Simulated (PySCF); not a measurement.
Cards and structures have been mixed up. Pair them.

Structures:
1. `C1C([Si@@H](P)SC)C1`
2. `CO[SiH](OC)OC`
3. `N#Cc1cnnnc1`
4. `C[O]1CC(C)(C)[O][Al]<-1([CH3])[CH3]`

Card P (geometry PBE0-D3(BJ)/def2-SVP):
- Rotational constants A, B, C: 1.439, 0.881, 0.800 GHz
- Static isotropic polarisability (CAM-B3LYP/def2-SVPD): 115.6 au
- Dipole moment (CAM-B3LYP/def2-SVPD): 4.59 D
- Strongest line among the 15 lowest singlet transitions (TDDFT CAM-B3LYP/def2-SVPD): S1 at 6.28 eV (197 nm, f = 0.081)
- 13C chemical shifts (computed TMS as zero) by class (GIAO B3LYP/pcSseg-1 (pcSseg-2 on Al)): 88.0 (1 C), 71.5 (1 C), 58.8 (1 C), 30.8 (2 C), -12.9 (2 C) ppm
- Isotropic shieldings of nuclei other than C and H, by class (GIAO B3LYP/pcSseg-1 (pcSseg-2 on Al)): 235 (1 O), 300 (1 O), 387 (1 Al) ppm
- HOMO energy (CAM-B3LYP/def2-SVPD): -8.07 eV

Card Q (geometry GFN2-xTB):
* Rotational constants A, B, C: 1.743, 1.094, 0.744 GHz
* Static isotropic polarisability (PBE0/def2-SVPD): 120.1 au
* Dipole moment (PBE0/def2-SVPD): 1.07 D
* Lowest singlet excitation (TDDFT PBE0/def2-SVPD): 5.17 eV (240 nm, f = 0.007)
* HOMO energy (PBE0/def2-SVPD): -6.69 eV

Card R (geometry GFN2-xTB):
* Rotational constants A, B, C: 6.445, 1.598, 1.280 GHz
* Static isotropic polarisability (wB97X-D/def2-SVPD): 68.1 au
* Point group: C2v
* HOMO energy (wB97X-D/def2-SVPD): -9.83 eV
* Strongest line among the 8 lowest singlet transitions (TDDFT wB97X-D/def2-SVPD): S6 at 5.98 eV (207 nm, f = 0.258)

Card S (geometry GFN2-xTB):
- Rotational constants A, B, C: 2.196, 1.989, 1.183 GHz
- Static isotropic polarisability (wB97X-D/def2-SVPD): 71.4 au
- Isotropic shieldings of nuclei other than C and H, by class (GIAO PBE0/pcSseg-1): 310 (3 O), 414 (1 Si) ppm
- 13C chemical shifts (computed TMS as zero) by class (GIAO PBE0/pcSseg-1): 51.9 (3 C) ppm
- Point group: C1

Each SMILES stands for a single optimised conformer of the isolated species, non-relativistic unless stated; the electronic structure was computed with PySCF and density fitting. NMR classes are plain means over equivalent atoms (diastereotopic ones count apart unless rotation or inversion swaps them), as if these changed places fast.

Problem. Which card belongs to which structure?

Solution. P = 4, Q = 1, R = 3, S = 2. What ties each card to its structure:
- 1 (card Q), C4H11PSSi, monoisotopic mass 150.0 u, 7 heavy atoms: an asymmetric top with C = 0.744 GHz, the lowest such constant on the cards; polarisability 120.1 au for 80 electrons; dipole 1.07 D.
- 2 (card S), C3H10O3Si, monoisotopic mass 122.0 u, 7 heavy atoms: 3 C in 1 class; an asymmetric top with C = 1.183 GHz; polarisability 71.4 au for 66 electrons.
- 3 (card R), C4H2N4, monoisotopic mass 106.0 u, 8 heavy atoms: point group C2v; an asymmetric top with C = 1.280 GHz, the highest such constant on the cards; polarisability 68.1 au for 54 electrons.
- 4 (card P), C7H17AlO2, monoisotopic mass 160.1 u, 10 heavy atoms: 7 C in 5 classes; the least shielded carbon (88.0 ppm) is a carbon bonded to C, O and 2 H; an asymmetric top with C = 0.800 GHz; polarisability 115.6 au for 88 electrons; dipole 4.59 D.

Wall time of the runs: PBE0/pcSseg-1 NMR shielding (17 atoms), 24 s on one thread; TDDFT PBE0/def2-SVPD (18 atoms), 45 s on one thread; TDDFT wB97X-D/def2-SVPD (2 runs, 10 to 17 atoms), 37 to 61 s each on one thread; B3LYP/pcSseg-1 Al:pcSseg-2 NMR shielding (27 atoms), 53 s on 2 threads; TDDFT CAM-B3LYP/def2-SVPD (27 atoms), 2.5 min on 2 threads; PBE0-D3(BJ)/def2-SVP geometry optimisation (27 atoms), 8.3 min on 2 threads. They ran on Intel Xeon Platinum 8259CL or Intel Xeon Platinum 8375C (where recorded). Each time covers all that its run computed. Some hosts were shared with other jobs, which can slow a run.
